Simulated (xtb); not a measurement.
H₆Al₂O₂, charge +1, quartet, at a GFN2-xTB geometry of the parent state (such geometries of metal compounds can be far from the true shape) (a state made from the parent by changing its charge; the spin is typed, not shown lowest); GFN0-xTB (xtb).

Here is a job for xtb.
```
$ xtb mol.xyz --gfn 0 --chrg 1 --uhf 3 --json

# file mol.xyz
10

Al     1.36847946     0.15965929     0.00308650
Al    -1.36847946    -0.15965929    -0.00308650
O     -0.14081808     1.20708910    -0.00529499
H     -0.25165723     2.15719961    -0.00946273
H      2.06409913     0.24681461     1.37200260
H      2.07156492     0.23568967    -1.36267493
O      0.14081808    -1.20708910     0.00529499
H      0.25165723    -2.15719961     0.00946273
H     -2.07156492    -0.23568967     1.36267493
H     -2.06409913    -0.24681461    -1.37200260
```

It wrote (shortened):

```
   ID    Z sym.   atoms
    1   13 Al     1, 2
    2    8 O      3, 7
    3    1 H      4-6, 8-10

           -------------------------------------------------
          |                Calculation Setup                |
           -------------------------------------------------

           -------------------------------------------------
          |                 G F N 0 - x T B                 |
           -------------------------------------------------

          ...................................................
          :                      SETUP                      :
          :.................................................:
          :  # basis functions                  40          :
          :  # atomic orbitals                  38          :
          :  # shells                           22          :
          :  # electrons                        23          :
          :  electronic temp.          300.0000000     K    :
          :  accuracy                    1.0000000          :
          :  -> integral cutoff          0.2500000E+02      :
          :  -> integral neglect         0.1000000E-07      :
          ...................................................

         :::::::::::::::::::::::::::::::::::::::::::::::::::::
         ::                     SUMMARY                     ::
         :::::::::::::::::::::::::::::::::::::::::::::::::::::
         :: total energy             -10.644080215817 Eh    ::
         :: gradient norm              0.032462880508 Eh/a0 ::
         :: HOMO-LUMO gap              0.318227974743 eV    ::
         ::.................................................::
         :: H0 energy                -11.993184371973 Eh    ::
         :: repulsion energy           0.075553878777 Eh    ::
         :: electrostat energy         1.275356804447 Eh    ::
         :: -> Gsolv                   0.000000000000 Eh    ::
         ::    -> Gsasa                0.000000000000 Eh    ::
         ::    -> Gshift               0.000000000000 Eh    ::
         :: dispersion energy         -0.001806527067 Eh    ::
         :: short-range corr.          0.000000000000 Eh    ::
         :: add. restraining           0.000000000000 Eh    ::
         :: total charge               1.000000000000 e     ::
         :::::::::::::::::::::::::::::::::::::::::::::::::::::

           -------------------------------------------------
          |                Property Printout                |
           -------------------------------------------------

    * Orbital Energies and Occupations

         #    Occupation            Energy/Eh            Energy/eV
      -------------------------------------------------------------
         1        2.0000           -0.6991405             -19.0246
         2        2.0000           -0.6981692             -18.9982
         3        2.0000           -0.5567909             -15.1511
         4        2.0000           -0.5370651             -14.6143
         5        2.0000           -0.5335037             -14.5174
         6        2.0000           -0.5134713             -13.9723
         7        2.0000           -0.5096768             -13.8690
         8        2.0000           -0.5008304             -13.6283
         9        1.9999           -0.4513721             -12.2825
        10        1.9998           -0.4504536             -12.2575
        11        1.0002           -0.4340634             -11.8115
        12        1.0000           -0.4324354             -11.7672
        13        0.9979           -0.2257338              -6.1425 (HOMO)
        14        0.0021           -0.2140391              -5.8243 (LUMO)
        15                         -0.1884341              -5.1276
        16                         -0.1752455              -4.7687
        17                         -0.1735753              -4.7232
        18                         -0.1549813              -4.2173
        19                         -0.1143836              -3.1125
        20                         -0.1125581              -3.0629
        21                         -0.1093608              -2.9759
        22                         -0.0971904              -2.6447
        23                         -0.0860313              -2.3410
        24                         -0.0695466              -1.8925
       ...                                ...                  ...
        38                          4.0339041             109.7681
      -------------------------------------------------------------
                  HL-Gap            0.0116947 Eh            0.3182 eV
             Fermi-level            0.0000000 Eh            0.0000 eV

     #   Z          covCN         q      C6AA      α(0)
     1  13 Al       4.025     0.330   138.639    22.928
     2  13 Al       4.025     0.330   138.639    22.928
     3   8 O        2.261    -0.396    20.550     6.136
     4   1 H        0.806     0.325     0.650     1.266
     5   1 H        0.883     0.121     1.614     1.989
     6   1 H        0.883     0.121     1.614     1.989
     7   8 O        2.261    -0.396    20.550     6.136
     8   1 H        0.806     0.325     0.650     1.266
     9   1 H        0.883     0.121     1.614     1.989
    10   1 H        0.883     0.121     1.614     1.989

 Mol. C6AA /au·bohr⁶  :       1504.144314
 Mol. C8AA /au·bohr⁸  :      85084.802972
 Mol. α(0) /au        :         68.615671

Wiberg/Mayer (AO) data.
largest (>0.10) Wiberg bond orders for each atom

 ---------------------------------------------------------------------------
     #   Z sym  total        # sym  WBO       # sym  WBO       # sym  WBO
 ---------------------------------------------------------------------------
     1  13 Al   3.134 --     5 H    0.862     6 H    0.862     7 O    0.531
                             3 O    0.531     2 Al   0.119     4 H    0.109
                             8 H    0.109
     2  13 Al   3.134 --    10 H    0.862     9 H    0.862     3 O    0.531
                             7 O    0.531     1 Al   0.119     8 H    0.109
                             4 H    0.109
     3   8 O    2.157 --     4 H    0.938     2 Al   0.531     1 Al   0.531
     4   1 H    1.307 --     3 O    0.938     8 H    0.118     1 Al   0.109
                             2 Al   0.109
     5   1 H    0.906 --     1 Al   0.862
     6   1 H    0.906 --     1 Al   0.862
     7   8 O    2.157 --     8 H    0.938     1 Al   0.531     2 Al   0.531
     8   1 H    1.307 --     7 O    0.938     4 H    0.118     2 Al   0.109
                             1 Al   0.109
     9   1 H    0.906 --     2 Al   0.862
    10   1 H    0.906 --     2 Al   0.862
 ---------------------------------------------------------------------------

Topologies differ in total number of bonds
Writing topology from bond orders to xtbtopo.mol

 dipole moment from electron density (au)
     X       Y       Z
   0.0000   0.0000   0.0000  total (Debye):    0.000

           -------------------------------------------------
          | TOTAL ENERGY              -10.644080215817 Eh   |
          | GRADIENT NORM               0.032462880508 Eh/α |
          | HOMO-LUMO GAP               0.318227974743 eV   |
           -------------------------------------------------

normal termination of xtb
```
